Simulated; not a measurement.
A set of 12 reactions (ligand exchange), with CCSD(T)/CBS values in kJ/mol:

```tsv
reaction	ΔE
`C[B]([GaH2])[TeH]` + HBr → `[GaH2][Br]` + `CB[TeH]`	-146.4
`CC(F)[BH][AlH2]` + HCl → `[AlH2][BH]Cl` + `CCF`	-73.9
`C[SiH2]N` + `N[SiH3]` → `C[SiH2]N[SiH3]` + NH₃	-16.2
`BC(B)O[SiH3]` + `C=C(N)O` → `BOC(=C)N` + `BCO[SiH3]`	-109.3
`FB(F)C[SiH3]` + HBr → `FB(F)Br` + `C[SiH3]`	-42.9
`[F][Al]([F])[O]CC(F)(F)F` + HCl → `[F][Al]([F])[Cl]` + `OCC(F)(F)F`	-9.5
`N=CC[SiH2][SiH3]` + `CCO` → `CCO[SiH3]` + `N=CC[SiH3]`	-86.4
`[MgH][Cl]` + `O[SiH3]` → `[MgH][O][SiH3]` + HCl	40.7
`Cl[SiH2][NH][GeH2][Cl]` + `N[Si](O)(O)F` → `O[Si](O)(F)N[SiH2]Cl` + `[NH2][GeH2][Cl]`	0.2
`ClB(Cl)B1CN1` + HI → `ClB(Cl)I` + `B1CN1`	-52.1
`COB(O)O` + H–F → `COB(O)F` + H₂O	-15.0
`CN[Si](F)(F)F` + H₂Se → `F[Si](F)(F)[SeH]` + CH₃NH₂	22.1
```

Isolated molecules relaxed with PBE0-D4/def2-TZVP; ΔE leaves out vibrations. CCSD(T)/CBS adds triple-zeta CCSD(T) − MP2 to the extrapolated MP2 energy (def2 sets, frozen cores). This one scheme is used for every species. DFT in def2-TZVPP. def2 core potentials past Kr. For Br, Ga, Ge, I, Mg, Se, Te outer-core shells are correlated without core-valence functions, which leaves a few kJ/mol of doubt a bond. Scalar relativity is left out up to krypton. Each species was taken in one conformer, which may not be the lowest. Close contacts that the SMILES don't draw, and that count in the energies: Al···F 2.07 Å in `CC(F)[BH][AlH2]`; F···Al 2.03 Å in `[F][Al]([F])[O]CC(F)(F)F`.

(1) Give the mean, mean absolute and largest difference (level minus CCSD(T)/CBS, kJ/mol) for: r2SCAN-D4, ωB97X-V, ωB97M-V, B2PLYP, PBE, PBE0, MP2/def2-TZVPP, SCS-MP2/def2-TZVPP, CCSD/def2-TZVPP, CCSD(T)/def2-TZVPP, HF/def2-QZVPP, MP2/def2-QZVPP, HF/CBS(def2), CCSD/CBS(def2). (Estimate.)

The largest T1 diagnostic in the set is 0.014, for `C[B]([GaH2])[TeH]` (customary mark 0.02).

CCSD(T)/CBS is a level of theory with its own doubt, and the functionals carry their triple-zeta basis error, so these figures describe this set and don't rank the functionals.

## Answers

(1) The program gave:
```json
{"level": "r2SCAN-D4", "mean": "1.2", "mean absolute": "4.4", "largest": "7.7"}
{"level": "ωB97X-V", "mean": "0.9", "mean absolute": "3.4", "largest": "-9.2"}
{"level": "ωB97M-V", "mean": "0.7", "mean absolute": "3.7", "largest": "-9.3"}
{"level": "B2PLYP", "mean": "-2.3", "mean absolute": "4.9", "largest": "-11.9"}
{"level": "PBE", "mean": "1.5", "mean absolute": "7.0", "largest": "21.1"}
{"level": "PBE0", "mean": "1.0", "mean absolute": "6.6", "largest": "15.0"}
{"level": "MP2/def2-TZVPP", "mean": "-2.3", "mean absolute": "2.9", "largest": "-7.9"}
{"level": "SCS-MP2/def2-TZVPP", "mean": "-3.1", "mean absolute": "3.9", "largest": "-12.8"}
{"level": "CCSD/def2-TZVPP", "mean": "0.1", "mean absolute": "3.2", "largest": "9.1"}
{"level": "CCSD(T)/def2-TZVPP", "mean": "0.6", "mean absolute": "1.8", "largest": "7.1"}
{"level": "HF/def2-QZVPP", "mean": "-6.7", "mean absolute": "14.3", "largest": "-40.5"}
{"level": "MP2/def2-QZVPP", "mean": "-2.8", "mean absolute": "3.3", "largest": "-11.5"}
{"level": "HF/CBS(def2)", "mean": "-6.8", "mean absolute": "14.3", "largest": "-40.5"}
{"level": "CCSD/CBS(def2)", "mean": "-0.5", "mean absolute": "1.8", "largest": "-4.1"}
```

Wall-clock times of runs on species here (2 to 14 atoms): PBE0-D4/def2-TZVPP single point (45 runs), 0.15 to 13 s each on 2 to 4 threads, plus one NVIDIA H100 GPU for 3 of the runs; B97M-V/def2-TZVPP single point (39 runs), 0.45 to 16 s each on 2 to 4 threads, plus one NVIDIA H100 GPU for one of the runs; CCSD(T)/def2-QZVPP single point (11 runs), 0.75 s to 8.6 min each on 2 to 4 threads; wB97M-V/def2-TZVPP single point (45 runs), 0.55 to 34 s each on 2 to 4 threads, plus one NVIDIA H100 GPU for 3 of the runs; PBE0-D4/def2-TZVP relaxation (45 runs), 0.65 s to 2.7 min each on 2 to 4 threads, plus one NVIDIA H100 GPU for 3 of the runs; PBE0-D4/def2-TZVP vibrational analysis (38 runs), 0.8 s to 3.8 min each on 2 to 4 threads. They ran on various AMD EPYC, Arm Neoverse and Intel Xeon processors (where recorded). Some hosts and some GPUs were shared, and the program was a development build.
